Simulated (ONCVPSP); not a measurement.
**Cu: ONCV pseudisation with LDA (Perdew-Wang 92), fully relativistic reference atom.**

```
Element                 : Cu
Generator               : ONCVPSP 4.0.1
Type                    : optimised norm-conserving Vanderbilt (ONCV)
Functional              : LDA (Perdew-Wang 92)
Relativity              : fully relativistic
Frozen core             : [Ar]
Valence charge          : 11
Reference configuration : 3d10 4s0.75 4p0.25
Partial waves           : 4s: rc 2.16 bohr, ncon 5, nbas 8, qcut 3.1 1/bohr, 2 projectors, debl 2.4 Ha; 4p: rc 2.45 bohr, ncon 4, nbas 8, qcut 2.7 1/bohr, 3 projectors, debl 2.5 Ha; 3d: rc 1.05 bohr, ncon 3, nbas 7, qcut 17.4 1/bohr, local
Local potential         : the d channel
Core correction         : Teter function fitted to the true core (icmod 2), fcfact 0.25
```

Open shells are filled in proportion to 2j + 1.

All-electron outer shells of the reference configuration (LDA (PZ), scalar-relativistic, ld1.x):

```tsv
shell	level (eV)	outermost node (bohr)	outermost maximum (bohr)
3s	-114.73	0.29	0.61
3p	-72.62	0.26	0.62
3d	-5.90	–	0.60
4s	-5.29	0.89	2.24
4p	-1.14	0.97	3.43
```

(1) Estimate the cutoffs (Ha) at which the residual kinetic energy of the hardest occupied pseudo-wave falls to 1 and 0.1 mHa per electron.

(2) Does the potential have ghost states?

(3) Which valence shell sets the plane-wave cutoff?

## Answers

(1) 102 Ha and 117 Ha.

(2) Ghosts flagged at negative energy: s at -349.4 eV; GHOST(+) flagged for p1/2 at 4.0 eV, s at 124.6 eV. A true bound ghost makes a file unfit for plane-wave use.

(3) 3d: 102 Ha for 1 mHa per electron, against 6 Ha for 4s.

Its largest configuration-test error is 0.0 meV (3d10 4s1 4p0). 3 of 4 tests not solved or not reliable.

The ONCVPSP run behind this took 5.5 s of wall time on one thread (processor not recorded).
